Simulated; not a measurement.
Geometry optimisation, RKS revPBE/6-31G.

The input (input.yaml):

```yaml
crystal:
  periodic: [false, false, false]
  atoms:
    - { symbol: O, position_ang: [-0.34158, 1.23858, -0.34164] }
    - { symbol: Si, position_ang: [0.41, 0.04823, 0.90649] }
    - { symbol: C, position_ang: [0.02666, -1.4711, 0.08512] }
    - { symbol: F, position_ang: [-0.28532, -1.33813, -1.24236] }
    - { symbol: H, position_ang: [-0.74122, 0.82184, -1.12976] }
    - { symbol: H, position_ang: [-0.08265, 2.15646, -0.5289] }
    - { symbol: H, position_ang: [0.68867, 1.0257, 1.92268] }
    - { symbol: H, position_ang: [0.32544, -2.48158, 0.32837] }
total_charge: 1
basis:
  gaussian: { orbitals: "6-31G" }
hamiltonian:
  xc: revpbe
relax:
  f_tol: 0.02
  max_steps: 50
```

Command:

```bash
$ dft run input.yaml --threads 1 --pin off --max-ram 2048MiB --backend cpu --events-out ev --progress --plain --runs-dir out
```

Q: Where does it end, and by what steps?

A: It converged. The force dipped under the threshold on the way, but the program's further checks kept it going. Limits of this set-up: no polarisation functions, the dipole of an ion depends on the origin. After 32 steps the energy has fallen by 0.468 eV; H5 moved furthest, 1.09 Å.

```json
{"step": "0", "energy less start (eV)": "0.0000", "largest force component (eV/Å)": "1.471", "accepted": "yes"}
{"step": "2", "energy less start (eV)": "-0.1429", "largest force component (eV/Å)": "1.592", "accepted": "yes"}
{"step": "4", "energy less start (eV)": "-0.3181", "largest force component (eV/Å)": "0.787", "accepted": "yes"}
{"step": "6", "energy less start (eV)": "-0.4316", "largest force component (eV/Å)": "0.233", "accepted": "yes"}
{"step": "8", "energy less start (eV)": "-0.4372", "largest force component (eV/Å)": "0.118", "accepted": "yes"}
{"step": "10", "energy less start (eV)": "-0.4415", "largest force component (eV/Å)": "0.087", "accepted": "yes"}
{"step": "12", "energy less start (eV)": "-0.4449", "largest force component (eV/Å)": "0.051", "accepted": "yes"}
{"step": "14", "energy less start (eV)": "-0.4454", "largest force component (eV/Å)": "0.015", "accepted": "yes"}
{"step": "16", "energy less start (eV)": "-0.4470", "largest force component (eV/Å)": "0.081", "accepted": "yes"}
{"step": "18", "energy less start (eV)": "-0.4485", "largest force component (eV/Å)": "0.045", "accepted": "yes"}
{"step": "20", "energy less start (eV)": "-0.4495", "largest force component (eV/Å)": "0.386", "accepted": "yes"}
{"step": "22", "energy less start (eV)": "-0.4599", "largest force component (eV/Å)": "0.157", "accepted": "yes"}
{"step": "24", "energy less start (eV)": "-0.4641", "largest force component (eV/Å)": "0.112", "accepted": "yes"}
{"step": "26", "energy less start (eV)": "-0.4635", "largest force component (eV/Å)": "0.114", "accepted": "no"}
{"step": "28", "energy less start (eV)": "-0.4673", "largest force component (eV/Å)": "0.069", "accepted": "yes"}
{"step": "30", "energy less start (eV)": "-0.4681", "largest force component (eV/Å)": "0.035", "accepted": "yes"}
{"step": "32", "energy less start (eV)": "-0.4683", "largest force component (eV/Å)": "0.009", "accepted": "yes"}
```

```xyz
8
Properties=species:S:1:pos:R:3
O -0.252 1.382 -0.464
Si 0.699 0.172 0.706
C 0.183 -1.466 0.053
F -0.229 -1.640 -1.244
H -1.226 1.532 -0.463
H 0.221 1.919 -1.139
H 0.087 0.514 2.043
H 0.517 -2.413 0.508
```

Time of the run: 76 s on 1 thread of Arm Neoverse V1, on a shared host, peak memory 0.14 GiB.
